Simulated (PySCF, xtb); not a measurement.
C₃H₉AlO₂, SMILES [OH][Al]([CH2]C)[O]C.

GFN2-xTB run with xtb 6.7.1 at its own geometry gives an orbital gap of 4.20 eV and a dipole moment of 0.41 D.

Geometry: B3LYP-D3(BJ)/def2-SVP. One conformer was computed; it need not be the lowest.

**Question.** What does ωB97X/def2-TZVP (PySCF) give? (An estimate is asked for; the answer gives what the named calculation found.)

**Answer.** gap 12.12 eV (levels -10.28 and 1.85 eV), dipole 1.42 D.
